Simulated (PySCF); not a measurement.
Cyclohexylamine, C₆H₁₃N.
SMILES: `NC1CCCCC1`

All values: wB97X-D/def2-SVPD (PySCF, non-relativistic), on one gas-phase PBE0-D3(BJ)/def2-SVP geometry that isn't relaxed in the solvent. The solvent is an IEF-PCM continuum (cavity from Bondi-type radii × 1.2), and excitations are vertical TDDFT with non-equilibrium linear response and a frozen core. The model holds no explicit solvent molecules, cavitation or dispersion.

Gas-phase singlets (H = HOMO, L = LUMO):

```tsv
state	E (eV)	λ (nm)	f	leading configurations
S1	6.674	186	0.032	H→L 40%, H→L+1 36%
S2	7.443	167	0.008	H→L+2 56%, H→L+1 25%
S3	7.878	157	0.002	H→L 46%, H→L+4 16%
S4	8.108	153	0.015	H→L+3 66%, H→L+5 20%
S5	8.762	142	0.003	H→L+7 23%, H→L+9 13%
```

**Question.** Give the list for chloroform (ε = 4.711), n² = 2.09.

**Answer.** 
| state | E (eV) | λ (nm) | f | leading configurations | change by rank (eV) |
| --- | --- | --- | --- | --- | --- |
| S1 | 6.870 | 180 | 0.050 | H→L+1 43%, H→L 35% | +0.196 |
| S2 | 7.657 | 162 | 0.011 | H→L+2 62%, H→L+1 20% | +0.214 |
| S3 | 8.031 | 154 | 0.004 | H→L 50%, H→L+4 15% | +0.153 |
| S4 | 8.222 | 151 | 0.023 | H→L+3 70%, H→L+5 17% | +0.114 |
| S5 | 8.825 | 140 | 0.005 | H-1→L 78% | +0.063 |

**Question.** Give the list for methanol (ε = 32.61), n² = 1.77.

**Answer.** 
```
state  E (eV)  λ (nm)      f  leading configurations  change by rank (eV)
   S1   6.970     178  0.052      H→L+1 51%, H→L 34%               +0.296
   S2   7.753     160  0.010    H→L+2 72%, H→L+6 10%               +0.310
   S3   8.099     153  0.003      H→L 49%, H→L+4 14%               +0.221
   S4   8.274     150  0.025    H→L+3 72%, H→L+5 15%               +0.166
   S5   8.848     140  0.004               H-1→L 81%               +0.086
```

**Question.** The ground-state energy changes by -0.180 eV from gas to methanol. By how much does the total energy of gas-phase S2 change?

**Answer.** E(S2) = E(S0) + excitation energy, so it changes by -0.180 + 0.310 = +0.130 eV: it isn't lowered at all, while the ground state is. This is the vertical state, with the slow part of the continuum still set for S0.

**Question.** How do the frontier levels move from gas to methanol?

**Answer.** 
| orbital | gas (eV) | solvent (eV) | change (eV) |
| --- | --- | --- | --- |
| LUMO+2 | 2.84 | 3.02 | +0.18 |
| LUMO+1 | 2.76 | 2.98 | +0.22 |
| LUMO | 2.44 | 2.62 | +0.18 |
| HOMO | -8.72 | -8.81 | -0.09 |
| HOMO-1 | -10.40 | -10.26 | +0.14 |
| HOMO-2 | -10.73 | -10.59 | +0.14 |
| HOMO-3 | -10.88 | -10.74 | +0.14 |

The HOMO–LUMO gap goes from 11.16 to 11.44 eV. Rows go by rank; for HOMO-2, HOMO-1, LUMO, LUMO+1 and LUMO+2 the atom shares or the degeneracy differ between the runs, so the row needn't follow one orbital.

wB97X-D is run here without its empirical dispersion term; that term would change no orbital, density or response property at a fixed geometry.

Run times: 3 timed runs behind this (TDDFT wB97X-D/def2-SVPD; inputs of 20 atoms) took 70 s to 1.8 min of wall time each, on one thread (processor not recorded).
